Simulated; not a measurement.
Coupled-cluster diagnostics for Nb3C3.

Geometry of the doublet (PBE0-D4/def2-SVP):

```csv
atom,x (Å),y (Å),z (Å)
Nb1,1.357,0.021,-0.479
Nb2,-0.113,-1.724,0.368
Nb3,-0.812,-0.263,-1.547
C4,-0.418,1.384,-0.512
C5,-0.327,0.729,0.676
C6,0.314,-0.147,1.494
```

In the def2 sets Nb takes a core potential; there is no spin–orbit coupling. Correlated methods freeze 3 core orbitals; core or outer-core shells of Nb are correlated, in sets that lack core-valence functions. The structure comes from a short search, and lower isomers may exist.

Question: Estimate the CCSD(T) correlation energy, the shares of MP2 and (T), T1 and the reference's ⟨S²⟩ for: charge 0, doublet, own geometry in def2-SVP; and the rough time on 4 threads of Arm Neoverse V2 on a shared host.

Answer: 
```csv
state,basis,correlation (eV),MP2 share (%),(T) share (%),T1,⟨S²⟩ (pure),wall time,remarks
"charge 0, doublet, own geometry",def2-SVP,-39.311,95.3,8.1,0.101,3.20 (0.75),4.4 min,"large T1, spin-contaminated"
```
Customary marks for T1 are 0.02 (closed shells), 0.045 (open shells) and about 0.05 (3d metals). T1 exceeds 0.02 in 1 of 1 rows and 0.045 in 1; the higher it lies, the less the single-reference result can be trusted.
